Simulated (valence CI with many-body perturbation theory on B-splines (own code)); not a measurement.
## Energy levels of Cm¹⁴⁺

Calculated by relativistic CI+MBPT: four valence electrons over a frozen Dirac-Fock core [Xe] 4f14 5d10, a basis of 8 s, 8 p, 9 d, 9 f, 6 g, 3 h, 2 i functions for each j, with the one-electron correlation potential Σ1 (screened to all orders), the two-electron term Σ2, the three-electron term Σ3, Breit, model QED; selected single and double excitations, second order for the rest, scaled by the run's own slope (own B-spline code, finite nucleus).

No measured spectrum was set against this ion. As an estimate, terms of the open shell hold to a few per cent of their energy, and close levels can change places; configurations with another count of f electrons can be misplaced by thousands of cm⁻¹. Core correlation moves these levels by up to 30000 cm⁻¹, and in measured spectra 5 to 20 % of such shifts remained as error; rates that hang on mixing are uncertain with them.

Levels 46 to 71 of 71, with energies above the lowest level, (6s^2 6p1/2^2) J=0. "Leading %" is the weight of the configuration and term that name the level; weights of strongly mixed levels are sums over their largest components and can fall short. In the jj column 3d3/2^4 stands for four electrons in 3d with j = 3/2. Lifetimes count E1, E2, E3, M1 and M2 decay at the calculated energies, and are blank where another channel may lead or the interval is too uncertain; long ones can be off by a factor of two.

```csv
No.,Configuration,Term,J,E (eV),Leading %,Lifetime,g,Leading jj
46,5f²6s6p,⁵D°,0,41.109,73,12.4 ns,,5f5/2^2 6s 6p1/2 (75 %)
47,5f²6s6p,⁵G°,6,41.214,42,836 ps,1.210,5f5/2 5f7/2 6s 6p1/2 (54 %)
48,5f²6s6p,⁵G°,5,41.402,29,533 ps,1.160,5f5/2 5f7/2 6s 6p1/2 (84 %)
49,5f²6s6p,³H°,4,41.432,29,865 ps,1.010,5f5/2 5f7/2 6s 6p1/2 (59 %)
50,5f²6s6p,⁵D°,1,41.733,64,2.91 ns,1.605,5f5/2 5f7/2 6s 6p1/2 (88 %)
51,5f²6s6p,³I°,5,41.764,46,435 ps,1.001,5f5/2 5f7/2 6s 6p1/2 (86 %)
52,5f²6s6p,⁵D°,4,41.895,38,616 ps,1.271,5f5/2 5f7/2 6s 6p1/2 (78 %)
53,5f²6s6p,³I°,7,42.064,36,614 ps,1.181,5f5/2 5f7/2 6s 6p1/2 (49 %)
54,5f²6s6p,³G°,3,42.112,48,453 ps,0.960,5f5/2 5f7/2 6s 6p1/2 (73 %)
55,5f²6s6p,³H°,4,42.525,32,444 ps,0.996,5f5/2 5f7/2 6s 6p1/2 (74 %)
56,5f²6s6p,³F°,2,42.613,26,683 ps,1.110,5f5/2 5f7/2 6s 6p1/2 (86 %)
57,5f²6s6p,³F°,4,42.664,32,813 ps,1.094,5f7/2^2 6s 6p1/2 (54 %)
58,5f²6s6p,³K°,6,42.706,41,1.91 ns,0.997,5f5/2 5f7/2 6s 6p1/2 (72 %)
59,5f²6s6p,³F°,3,42.738,24,489 ps,1.066,5f5/2 5f7/2 6s 6p1/2 (80 %)
60,5f²6s6p,⁵P°,1,42.805,35,525 ps,1.968,5f5/2^2 6s 6p1/2 (57 %)
61,6s²6p²,³P,2,42.989,60,6.52 μs,1.306,6s^2 6p3/2^2 (97 %)
62,5f²6s6p,⁵D°,2,43.085,22,695 ps,1.322,5f5/2 5f7/2 6s 6p1/2 (79 %)
63,5f²6s6p,³D°,1,43.597,39,329 ps,0.954,5f5/2 5f7/2 6s 6p1/2 (57 %)
64,5f²6s6p,³G°,3,43.642,27,443 ps,1.163,5f5/2 5f7/2 6s 6p1/2 (86 %)
65,5f²6s6p,³G°,5,43.757,29,488 ps,1.041,5f5/2 5f7/2 6s 6p1/2 (75 %)
66,5f²6s6p,³F°,2,43.766,36,842 ps,1.053,5f7/2^2 6s 6p1/2 (56 %)
67,5f²6s6p,³H°,6,43.958,39,465 ps,1.079,5f5/2 5f7/2 6s 6p1/2 (59 %)
68,5f²6s6p,³G°,5,44.016,30,528 ps,1.130,5f7/2^2 6s 6p1/2 (87 %)
69,5f²6s6p,³P°,2,44.437,35,693 ps,1.407,5f7/2^2 6s 6p1/2 (53 %)
70,5f²6s6p,³I°,7,44.583,36,606 ps,1.084,5f7/2^2 6s 6p1/2 (47 %)
71,5f²6s6p,³P°,0,44.701,49,607 ps,,5f5/2 5f7/2 6s 6p1/2 (86 %)
```

Where two levels of one J and parity lie close, their mixing, g and order are uncertain.

Run time: the calculation behind this took 7.3 min of wall time on one thread of Intel Xeon at 2.3 GHz. The host was shared, so the time is rough.
